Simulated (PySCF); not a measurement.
**Spinor energies of Ac(3+) (actinium, charge +3)**

Start: [Rn]. Calculated with PySCF 2.14 in dyall-v2z: generalised Hartree-Fock with the X2C-1e Hamiltonian and a Gaussian nucleus; one run each with spin-orbit coupling (SO) switched off, then screened by Boettger's factors.

```
spinor shell  electrons  ε, spin-free (eV)  ε, screened SO (eV)  weight of nominal j (screened SO)  rms radius, screened SO (bohr)
       1s1/2          2          -107434.0            -107369.7                              1.000                          0.0161
       2s1/2          2           -20025.4             -20004.9                              1.000                          0.0650
       2p1/2          2           -16863.3             -19246.9                              1.000                          0.0546
       2p3/2          4           -16863.3             -15993.2                              1.000                          0.0638
       3s1/2          2            -5092.7              -5085.9                              1.000                           0.166
       3p1/2          2            -4195.3              -4742.5                              1.000                           0.158
       3p3/2          4            -4195.3              -3990.2                              1.000                           0.176
       3d3/2          4            -3353.8              -3444.3                              1.000                           0.153
       3d5/2          6            -3353.8              -3288.8                              1.000                           0.158
       4s1/2          2            -1326.3              -1324.0                              1.000                           0.359
       4p1/2          2            -1028.0              -1169.6                              1.000                           0.359
       4p3/2          4            -1028.0              -974.16                              1.000                           0.395
       4d3/2          4            -704.40              -725.63                              1.000                           0.397
       4d5/2          6            -704.40              -688.47                              1.000                           0.408
       4f5/2          6            -356.17              -360.21                              1.000                           0.407
       4f7/2          8            -356.17              -351.03                              1.000                           0.412
       5s1/2          2            -315.31              -314.54                              1.000                           0.760
       5p1/2          2            -222.39              -253.92                              1.000                           0.797
       5p3/2          4            -222.39              -210.13                              1.000                           0.877
       5d3/2          4            -114.52              -118.14                              1.000                            1.01
       5d5/2          6            -114.52              -111.48                              1.000                            1.04
       6s1/2          2            -71.461              -71.318                              1.000                            1.71
       6p1/2          2            -46.511              -52.091                              1.000                            1.89
       6p3/2          4            -46.511              -44.353                              1.000                            2.10
```

```tsv
quantity	spin-free	screened SO
E (hartree)	-25680.12191	-25747.29774
M_J	0	0
⟨J²⟩	0.000	0.000
⟨L²⟩	0.000	0.347
⟨S²⟩	0.000	0.347
```

Breit and QED terms are absent; they matter most for the inner s and p1/2 levels.

Densities and radii are taken from the X2C orbitals without a picture-change correction, which distorts them close to the nucleus.

Without spin-orbit coupling the j labels of p, d and f shells carry no meaning; the spin-free column gives the mean over the occupied spinors of each nl shell.

Of two timed runs behind this, the shorter needed 32 s of wall time and the longer 38 s, on 4 threads of Arm Neoverse V2. The hosts were shared with other jobs, which can slow a run. Work shared with other runs, such as the integrals, isn't counted.
